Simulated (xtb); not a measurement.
xtb input (GFN2-xTB):

```bash
xtb mol.xyz --gfn 2 --sp --chrg 1 --uhf 2
```
mol.xyz:
```
2

Zn    -0.00000000    -0.00000000    -1.19207630
Br     0.00000000     0.00000000     1.02177969
```

Output:

```
-----------------------------------------------------------
     |                   =====================                   |
     |                           x T B                           |
     |                   =====================                   |
     |                         S. Grimme                         |
     |          Mulliken Center for Theoretical Chemistry        |
     |                    University of Bonn                     |
      -----------------------------------------------------------

   xtb is free software: you can redistribute it and/or modify it under
   the terms of the GNU Lesser General Public License as published by
   the Free Software Foundation, either version 3 of the License, or
   (at your option) any later version.

   xtb is distributed in the hope that it will be useful,
   but WITHOUT ANY WARRANTY; without even the implied warranty of
   MERCHANTABILITY or FITNESS FOR A PARTICULAR PURPOSE.  See the
   GNU Lesser General Public License for more details.

   Cite this work as:
   * C. Bannwarth, E. Caldeweyher, S. Ehlert, A. Hansen, P. Pracht,
     J. Seibert, S. Spicher, S. Grimme, WIREs Comput. Mol. Sci., 2020, 11,
     e01493. DOI: 10.1002/wcms.1493

   for GFN2-xTB:
   * C. Bannwarth, S. Ehlert and S. Grimme., J. Chem. Theory Comput., 2019,
     15, 1652-1671. DOI: 10.1021/acs.jctc.8b01176
   for GFN1-xTB:
   * S. Grimme, C. Bannwarth, P. Shushkov, J. Chem. Theory Comput., 2017,
     13, 1989-2009. DOI: 10.1021/acs.jctc.7b00118
   for GFN0-xTB:
   * P. Pracht, E. Caldeweyher, S. Ehlert, S. Grimme, ChemRxiv, 2019, preprint.
     DOI: 10.26434/chemrxiv.8326202.v1
   for GFN-FF:
   * S. Spicher and S. Grimme, Angew. Chem. Int. Ed., 2020, 59, 15665-15673.
     DOI: 10.1002/anie.202004239

   for ALPB and GBSA implicit solvation:
   * S. Ehlert, M. Stahn, S. Spicher, S. Grimme, J. Chem. Theory Comput.,
     2021, 17, 4250-4261. DOI: 10.1021/acs.jctc.1c00471

   for ddCOSMO and CPCM-X implicit solvation:
   * M. Stahn, S. Ehlert, S. Grimme, J. Phys. Chem. A,
     2023, XX, XXXX-XXXX. DOI: 10.1021/acs.jpca.3c04382

   for DFT-D4:
   * E. Caldeweyher, C. Bannwarth and S. Grimme, J. Chem. Phys., 2017,
     147, 034112. DOI: 10.1063/1.4993215
   * E. Caldeweyher, S. Ehlert, A. Hansen, H. Neugebauer, S. Spicher,
     C. Bannwarth and S. Grimme, J. Chem. Phys., 2019, 150, 154122.
     DOI: 10.1063/1.5090222
   * E. Caldeweyher, J.-M. Mewes, S. Ehlert and S. Grimme, Phys. Chem. Chem. Phys.
     2020, 22, 8499-8512. DOI: 10.1039/D0CP00502A

   for sTDA-xTB:
   * S. Grimme and C. Bannwarth, J. Chem. Phys., 2016, 145, 054103.
     DOI: 10.1063/1.4959605

   in the mass-spec context:
   * V. Asgeirsson, C. Bauer and S. Grimme, Chem. Sci., 2017, 8, 4879.
     DOI: 10.1039/c7sc00601b
   * J. Koopman and S. Grimme, ACS Omega 2019, 4, 12, 15120-15133.
     DOI: 10.1021/acsomega.9b02011

   for metadynamics refer to:
   * S. Grimme, J. Chem. Theory Comput., 2019, 155, 2847-2862
     DOI: 10.1021/acs.jctc.9b00143

   for SPH calculations refer to:
   * S. Spicher and S. Grimme, J. Chem. Theory Comput., 2021, 17, 1701-1714
     DOI: 10.1021/acs.jctc.0c01306

   for ONIOM refer to:
   * C. Plett, A. Katbashev, S. Ehlert, S. Grimme, M. Bursch,
     Phys. Chem. Chem. Phys., 2023, 25, 17860-17868. DOI: 10.1039/D3CP02178E

   for DIPRO refer to:
   * J. Kohn, N. Gildemeister, S. Grimme, D. Fazzi, A. Hansen,
     J. Chem. Phys., 2023, just accepted.

   for PTB refer to:
   * S. Grimme, M. Mueller, A. Hansen, J. Chem. Phys., 2023, 158, 124111.
     DOI: 10.1063/5.0137838

   with help from (in alphabetical order)
   P. Atkinson, C. Bannwarth, F. Bohle, G. Brandenburg, E. Caldeweyher
   M. Checinski, S. Dohm, S. Ehlert, S. Ehrlich, I. Gerasimov, C. Hölzer
   A. Katbashev, J. Kohn, J. Koopman, C. Lavigne, S. Lehtola, F. März, M. Müller,
   F. Musil, H. Neugebauer, J. Pisarek, C. Plett, P. Pracht, F. Pultar,
   J. Seibert, P. Shushkov, S. Spicher, M. Stahn, M. Steiner, T. Strunk,
   J. Stückrath, T. Rose, and J. Unsleber

   ID    Z sym.   atoms
    1   30 Zn     1
    2   35 Br     2

           -------------------------------------------------
          |                Calculation Setup                |
           -------------------------------------------------

           -------------------------------------------------
          |                 G F N 2 - x T B                 |
           -------------------------------------------------

        Reference                      10.1021/acs.jctc.8b01176
      * Hamiltonian:
        H0-scaling (s, p, d)           1.850000    2.230000    2.230000
        zeta-weighting                 0.500000
      * Dispersion:
        s8                             2.700000
        a1                             0.520000
        a2                             5.000000
        s9                             5.000000
      * Repulsion:
        kExp                           1.500000    1.000000
        rExp                           1.000000
      * Coulomb:
        alpha                          2.000000
        third order                    shell-resolved
        anisotropic                    true
        a3                             3.000000
        a5                             4.000000
        cn-shift                       1.200000
        cn-exp                         4.000000
        max-rad                        5.000000

          ...................................................
          :                      SETUP                      :
          :.................................................:
          :  # basis functions                  14          :
          :  # atomic orbitals                  13          :
          :  # shells                            5          :
          :  # electrons                         8          :
          :  max. iterations                   250          :
          :  Hamiltonian                  GFN2-xTB          :
          :  restarted?                      false          :
          :  GBSA solvation                  false          :
          :  PC potential                    false          :
          :  electronic temp.          300.0000000     K    :
          :  accuracy                    1.0000000          :
          :  -> integral cutoff          0.2500000E+02      :
          :  -> integral neglect         0.1000000E-07      :
          :  -> SCF convergence          0.1000000E-05 Eh   :
          :  -> wf. convergence          0.1000000E-03 e    :
          :  Broyden damping             0.4000000          :
          :  net charge                          1          :
          :  unpaired electrons                  2          :
          ...................................................

 iter      E             dE          RMSdq      gap      omega  full diag
   1     -3.8572547 -0.385725E+01  0.231E+01    6.28       0.0  T
   2     -3.9815338 -0.124279E+00  0.100E+01    6.98       1.0  T
   3     -4.0480895 -0.665556E-01  0.504E+00    7.69       1.0  T
   4     -4.0354453  0.126441E-01  0.415E+00    7.90       1.0  T
   5     -4.0485138 -0.130685E-01  0.901E-01    7.92       1.0  T
   6     -4.0483767  0.137162E-03  0.746E-01    7.94       1.0  T
   7     -4.0485669 -0.190201E-03  0.393E-01    7.91       1.0  T
   8     -4.0486465 -0.796041E-04  0.480E-02    7.91       1.5  T
   9     -4.0486476 -0.111153E-05  0.980E-03    7.92       7.2  T
  10     -4.0486476 -0.602212E-07  0.255E-03    7.92      27.7  T
  11     -4.0486476 -0.699065E-08  0.112E-03    7.92      63.1  T
  12     -4.0486476 -0.852563E-09  0.471E-04    7.92     150.2  T
  13     -4.0486476 -0.235808E-09  0.237E-05    7.92    2984.0  T

   *** convergence criteria satisfied after 13 iterations ***

         #    Occupation            Energy/Eh            Energy/eV
      -------------------------------------------------------------
         1        2.0000           -1.1382591             -30.9736
         2        2.0000           -0.8231713             -22.3996
         3        1.5000           -0.7912600             -21.5313
         4        1.5000           -0.7912600             -21.5313
         5        1.0000           -0.6788008             -18.4711 (HOMO)
         6                         -0.3878985             -10.5553 (LUMO)
         7                         -0.3878985             -10.5553
         8                         -0.3076814              -8.3724
         9                         -0.3076814              -8.3724
        10                         -0.2943658              -8.0101
       ...                                ...                  ...
        13                          0.4572743              12.4431
      -------------------------------------------------------------
                  HL-Gap            0.2909024 Eh            7.9159 eV
             Fermi-level           -0.6623048 Eh          -18.0222 eV

 transition dipole moment (au) for excitation:           4           5
     X       Y       Z
  -0.0555  -0.0042  -0.0000  total (au/Debye):    0.056   0.142
 dE (eV)             :    3.060
 oscillator strength :  0.32894E-03

 SCC (total)                   0 d,  0 h,  0 min,  0.004 sec
 SCC setup                      ...        0 min,  0.000 sec (  3.760%)
 Dispersion                     ...        0 min,  0.000 sec (  0.815%)
 classical contributions        ...        0 min,  0.000 sec (  0.677%)
 integral evaluation            ...        0 min,  0.000 sec ( 11.511%)
 iterations                     ...        0 min,  0.002 sec ( 56.010%)
 molecular gradient             ...        0 min,  0.000 sec ( 10.493%)
 printout                       ...        0 min,  0.001 sec ( 16.250%)

         :::::::::::::::::::::::::::::::::::::::::::::::::::::
         ::                     SUMMARY                     ::
         :::::::::::::::::::::::::::::::::::::::::::::::::::::
         :: total energy              -4.043840177450 Eh    ::
         :: gradient norm              0.088187685352 Eh/a0 ::
         :: HOMO-LUMO gap              7.915856155742 eV    ::
         ::.................................................::
         :: SCC energy                -4.048647648668 Eh    ::
         :: -> isotropic ES            0.198472685277 Eh    ::
         :: -> anisotropic ES          0.002705120290 Eh    ::
         :: -> anisotropic XC         -0.003783569536 Eh    ::
         :: -> dispersion             -0.000983442836 Eh    ::
         :: repulsion energy           0.004807471218 Eh    ::
         :: add. restraining           0.000000000000 Eh    ::
         :: total charge               1.000000000000 e     ::
         :::::::::::::::::::::::::::::::::::::::::::::::::::::

           -------------------------------------------------
          |                Property Printout                |
           -------------------------------------------------

    * Orbital Energies and Occupations

         #    Occupation            Energy/Eh            Energy/eV
      -------------------------------------------------------------
         1        2.0000           -1.1382591             -30.9736
         2        2.0000           -0.8231713             -22.3996
         3        1.5000           -0.7912600             -21.5313
         4        1.5000           -0.7912600             -21.5313
         5        1.0000           -0.6788008             -18.4711 (HOMO)
         6                         -0.3878985             -10.5553 (LUMO)
         7                         -0.3878985             -10.5553
         8                         -0.3076814              -8.3724
         9                         -0.3076814              -8.3724
        10                         -0.2943658              -8.0101
        11                         -0.2943658              -8.0101
        12                         -0.2868221              -7.8048
Note: The following floating-point exceptions are signalling: IEEE_UNDERFLOW_FLAG IEEE_DENORMAL
normal termination of xtb
        13                          0.4572743              12.4431
      -------------------------------------------------------------
                  HL-Gap            0.2909024 Eh            7.9159 eV
             Fermi-level           -0.6623048 Eh          -18.0222 eV

     #   Z          covCN         q      C6AA      α(0)
     1  30 Zn       0.798     0.456   288.954    40.259
     2  35 Br       0.798     0.544   170.378    21.045

 Mol. C6AA /au·bohr⁶  :        877.986342
 Mol. C8AA /au·bohr⁸  :      62699.783255
 Mol. α(0) /au        :         61.303453

Wiberg/Mayer (AO) data.
largest (>0.10) Wiberg bond orders for each atom

 ---------------------------------------------------------------------------
     #   Z sym  total        # sym  WBO       # sym  WBO       # sym  WBO
 ---------------------------------------------------------------------------
     1  30 Zn   0.819 --     2 Br   0.819
     2  35 Br   0.819 --     1 Zn   0.819
 ---------------------------------------------------------------------------

Topologies differ in total number of bonds
Writing topology from bond orders to xtbtopo.mol

molecular dipole:
                 x           y           z       tot (Debye)
 q only:        0.000       0.000       0.025
   full:        0.000       0.000      -0.196       0.499
molecular quadrupole (traceless):
                xx          xy          yy          xz          yz          zz
 q only:       -2.171       0.000      -2.171       0.000       0.000       4.342
  q+dip:       -0.127       0.000      -0.127       0.000       0.000       0.254
   full:        0.674       0.000       0.674       0.000       0.000      -1.348

           -------------------------------------------------
          | TOTAL ENERGY               -4.043840177450 Eh   |
          | GRADIENT NORM               0.088187685352 Eh/α |
          | HOMO-LUMO GAP               7.915856155742 eV   |
           -------------------------------------------------

------------------------------------------------------------------------
------------------------------------------------------------------------
 total:
 SCF:
```
